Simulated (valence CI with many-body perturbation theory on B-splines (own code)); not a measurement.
# Cn XC: input, log and results

Calculated by valence CI with perturbative core correlation (CI+MBPT): five valence electrons over a frozen Dirac-Fock core [Ar], radial functions for each j: 7 s, 7 p, 8 d, 6 f, 4 g, 1 h, with the one-electron correlation potential Σ1 (screened to all orders), the two-electron term Σ2, the three-electron term Σ3, Breit, model QED; selected single and double excitations, second order for the rest (own B-spline code, finite nucleus).

Command, and the settings that its task file holds:

```sh
python run_cv.py task.json out
```

```
atom Cn  Z=112  mass_number=285  rms_radius_fm=6.0716
core [Ar]
valence 3d5
avg = 1
basis = M
breit = 1
cap = 40000
capref = 1200
cscale = 1
de = 0.0
dress = 0
eps = 2e-08
h = 0.27
hh = 1
l2 = 3
lcore = 6
maxit = 60
n2 = 5
natural = 1
nlev = 45
nno = [4, 4, 5, 4, 3, 1]
nroot = 26
nsp = [3, 3, 3, 2, 1, 0]
pt2 = 1
qed = 1
rpa = 1
s1 = 1
s2 = 1
s3 = 1
screen = 1
tol = 2e-05
```

It took 21 s on 1 thread of Arm Neoverse V2, with other jobs on the host.

Log. The first blocks belong to the next ion, which gives the ionisation energy. Fields: 2J, parity (1 odd), roots, reference size, generating configurations, candidates as configurations/state functions, variational space P, stored matrix elements, Davidson steps; e2 is the range of second-order energies in hartree. The first line gives the box (bohr), its intervals, the orbitals and the steps of their self-consistent field. Window is the range of levels sought, series limit the energy at which the first omitted orbital would enter, core excitation an estimate of the first excitation out of the core, left out the lowest levels not solved, and shifts from estimates the range by which levels moved from their first estimate, all in cm⁻¹.

```
rmax 1.3 intervals 53 orbitals 59 references ['3d5', '3d4 4s', '3d4 4p'] scf 3 t 0.7
2J=0 par=0 roots 2 ref 17 generators 2 cand 2409/4463 P 1569/2879 nnz 1.6e+06 it 4
2J=0 par=0 roots 2 ref 17 generators 4 cand 853/1601 P 1932/3633 nnz 2.6e+06 it 3
   second order: generators 4 cand 490/847 e2 -0.00001 -0.00000
reference levels 902, estimated 10, window 3575198 1/cm; series limit 81542540, core excitation 4468997
2J=5 par=0 roots 2 ref 81 generators 3 cand 3217/42527 P 762/7972 nnz 1.7e+07 it 4
2J=5 par=0 roots 2 ref 81 generators 4 cand 2709/37120 P 1849/23168 nnz 1.2e+08 it 5
   second order: generators 5 cand 3304/66890 e2 -0.00019 -0.00005
left out: unestimated 7796427, estimated 3953353, shifts from estimates 0 to 0
operators 1.0
```

The Davidson iterations converged.

The last digits are not significant, and no measured levels were compared; by estimate large intervals hold to a few tenths of a per cent, small ones and those within an open d or f shell to about a per cent. The list stops below the first excitations out of the core. Only levels of the ground parity were solved; by the run's estimate the other parity begins above the list, which can be wrong where configurations are misplaced. The start configuration was taken from a lighter ion of the sequence.

```yaml
Valence_energy: -2619.481 hartree
Ionisation_energy: 13374 eV
Reference_configurations_for_the_orbitals: 3d5, 3d4 4s, 3d4 4p
Radial_orbitals: 59
Box_radius: 1.273 bohr
Largest_variational_space: 23168
Lowest_levels: (3d3/2^4 3d5/2) J=5/2 0.0 cm⁻¹
```

Levels are named by their leading jj configuration (3d3/2^4 stands for four electrons in 3d with j = 3/2), which in mixed levels can hold well under half, so a name can repeat and another be missing.
